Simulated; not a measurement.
Input:

Input:
```yaml
crystal:
  periodic: [false, false, false]
  atoms:
    - {symbol: C, position_ang: [-3.27592477, 1.26983766, -0.47453997]}
    - {symbol: C, position_ang: [-2.93836541, -0.01192530, 0.19710199]}
    - {symbol: C, position_ang: [-1.73631697, -0.79593736, -0.19361360]}
    - {symbol: C, position_ang: [-0.41273489, -0.18891065, 0.32612574]}
    - {symbol: C, position_ang: [0.79807716, -1.00693323, -0.10476919]}
    - {symbol: S, position_ang: [2.39946956, -0.38767232, 0.49639269]}
    - {symbol: C, position_ang: [2.55863263, 1.12727288, -0.48620354]}
    - {symbol: H, position_ang: [-2.66568541, 2.10845401, -0.10368277]}
    - {symbol: H, position_ang: [-3.09741009, 1.21423152, -1.55321260]}
    - {symbol: H, position_ang: [-4.31862994, 1.55091285, -0.31496867]}
    - {symbol: H, position_ang: [-3.43675306, -0.25710842, 1.12758682]}
    - {symbol: H, position_ang: [-1.67443726, -0.85877469, -1.28749006]}
    - {symbol: H, position_ang: [-1.81639135, -1.82199450, 0.17766405]}
    - {symbol: H, position_ang: [-0.32163249, 0.83427520, -0.04490127]}
    - {symbol: H, position_ang: [-0.43879703, -0.12704743, 1.41612558]}
    - {symbol: H, position_ang: [0.84416347, -1.08979361, -1.19383785]}
    - {symbol: H, position_ang: [0.72889026, -2.02254160, 0.29073056]}
    - {symbol: H, position_ang: [3.54037994, 1.54339901, -0.26472893]}
    - {symbol: H, position_ang: [1.80059321, 1.86389712, -0.22372367]}
    - {symbol: H, position_ang: [2.50399048, 0.90442388, -1.55245271]}
basis:
  gaussian:
    orbitals: def2-TZVP
hamiltonian:
  xc: b3lyp
  dispersion: d3bj
magnetization: {spin_polarized: true, initial_magnetization: 1}
phonons: {temperatures: {t_min: 298.15, t_max: 298.15, t_step: 100}}
```

**Question.** What final total energy does it print?

**Answer.** -634.75432 Eh (B3LYP-D3(BJ)/def2-TZVP). The basis has 301 functions.

It need not be the lowest isomer of its formula.
